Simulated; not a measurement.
`[CH3][InH][Cl]` + `[Br][Ge][Br]` → `[CH3][In]([Cl])[Br]` + `[GeH][Br]`  (redistribution)

Program: an electronic-structure code. Geometries: PBE0-D4/def2-TZVP. ΔE: electronic, gas phase. CCSD(T)/CBS adds triple-zeta CCSD(T) − MP2 to the extrapolated MP2 energy (def2 sets, frozen cores). def2 core potentials past Kr. For Br, Ge, In outer-core shells are correlated without core-valence functions, which leaves a few kJ/mol of doubt a bond. Scalar relativity is left out up to krypton.

`[CH3][InH][Cl]`:

Cartesian coordinates in Å:
```
C 0.331 -1.014 -0.063
In -0.023 1.086 0.039
Cl -2.322 1.543 0.288
H 1.394 -1.248 -0.058
H -0.158 -1.492 0.786
H -0.122 -1.399 -0.979
H 0.899 2.523 -0.013
```

`[Br][Ge][Br]`:

Z-matrix (Å, degrees):
```
Ge
Br 1 2.341
Br 1 2.341 2 100.9
```

`[CH3][In]([Cl])[Br]`:

```xyz
7

C     0.447   -0.037   -1.051
In   -0.380    0.013    0.909
Cl   -1.298   -1.852    1.950
Br   -0.499    2.014    2.338
H     1.175    0.765   -1.157
H     0.915   -1.006   -1.218
H    -0.360    0.104   -1.771
```

`[GeH][Br]`:

```xyz
3

Ge   -0.462   -0.761    0.228
Br    0.860    0.985    1.049
H    -0.398   -0.224   -1.276
```

```csv
species,CCSD(T)/CBS(def2) energy (Eh)
`[CH3][InH][Cl]`,-690.09240
`[Br][Ge][Br]`,-7222.82910
`[CH3][In]([Cl])[Br]`,-3262.88337
`[GeH][Br]`,-4650.03665
```

(1) Work out ΔE.

Largest T1 diagnostic among the species: 0.012.

## Answers

(1) ΔE = (-3262.88337) + (-4650.03665) − (-690.09240) − (-7222.82910) = 0.00148 Eh = +3.9 kJ/mol.

At CCSD(T), def2-SVP lies −13.5 kJ/mol from the extrapolated value and def2-TZVPP −1.1 kJ/mol. From BLYP to BHLYP (50 % exact exchange), in def2-TZVPP and without D4, ΔE moves by −15.1 kJ/mol. Leaving LDA and LC-ωPBE aside and taking each functional with its dispersion term where it has one, the values, not all of them listed here, spread over 16.7 kJ/mol, from PBE-QIDH to BLYP-D4. LDA lies +6.3 kJ/mol from PBE without D4.

Wall times of runs on species here (3 to 7 atoms): LC-wPBE/def2-TZVPP single point (3 runs), 1.5 to 4.5 s each on 4 threads; CCSD(T)/def2-SVP single point (4 runs), 1.6 to 11 s each on 2 to 4 threads; CCSD(T)/def2-TZVPP single point (4 runs), 5.5 s to 4.1 min each on 2 to 4 threads; PBE0-D4/def2-TZVP vibrational analysis (4 runs), 14 s to 3.6 min each on 2 to 4 threads. The processor was Arm Neoverse V1 (where recorded). Some hosts were shared, and the program was a development build.
